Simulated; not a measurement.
Start from `O/C=N/BF` and change one atom or group (the configuration at the double bond changes too) to get `B/C=N\BF`.

PBE0-D4/def2-TZVP geometries, multiplicity 1. Each molecule was computed in one conformer, which needn't be the lowest.

| property | `O/C=N/BF` |
| --- | --- |
| HOMO energy (ωB97M-V/def2-TZVPP) / eV | -10.68 |
| size of the dipole moment (ωB97M-V/def2-TZVPP) / D | 1.99 |
| LUMO energy (ωB97M-V/def2-TZVPP) / eV | 1.74 |
| LUMO energy (PBE0/def2-TZVPP) / eV | -0.37 |
| HOMO–LUMO gap (PBE/def2-TZVPP) / eV | 5.50 |
| HOMO energy (PBE/def2-TZVPP) / eV | -6.95 |

Question: Give the same properties after the change, and the shifts. (Estimate.)

Answer: Computed: 
```json
{"property": "HOMO energy (ωB97M-V/def2-TZVPP) / eV", "`B/C=N\\BF`": "-10.28", "shift": "0.40"}
{"property": "size of the dipole moment (ωB97M-V/def2-TZVPP) / D", "`B/C=N\\BF`": "2.42", "shift": "0.43"}
{"property": "LUMO energy (ωB97M-V/def2-TZVPP) / eV", "`B/C=N\\BF`": "0.63", "shift": "-1.11"}
{"property": "LUMO energy (PBE0/def2-TZVPP) / eV", "`B/C=N\\BF`": "-1.60", "shift": "-1.23"}
{"property": "HOMO–LUMO gap (PBE/def2-TZVPP) / eV", "`B/C=N\\BF`": "4.16", "shift": "-1.34"}
{"property": "HOMO energy (PBE/def2-TZVPP) / eV", "`B/C=N\\BF`": "-6.86", "shift": "0.09"}
```

With PBE0 the HOMO rises by 0.28 eV and the LUMO falls by 1.23 eV, so the gap narrows by about 1.51 eV. PBE moves the HOMO by 0.09 eV and ωB97M-V by 0.40 eV. The zero-point energy changes by 13.1 kJ/mol with +3 modes. Dipoles are sizes alone; their direction can turn.

Positive LUMOs are unbound, so they and the gaps depend on the basis.

Wall-clock times of runs on species here (8 to 9 atoms): PBE0-D4/def2-TZVPP single point (2 runs), 1.9 to 3.1 s each; B97M-V/def2-TZVPP single point (2 runs), 7.5 to 8 s each; wB97M-V/def2-TZVPP single point (2 runs), 9 to 9.5 s each; PBE0-D4/def2-TZVP relaxation (2 runs), 30 to 40 s each; PBE0-D4/def2-TZVP vibrational analysis (2 runs), 85 s to 2 min each. They ran on 2 threads of AMD EPYC 7B13 or Arm Neoverse V2. The hosts were shared, so the times are rough. The program was a development build.
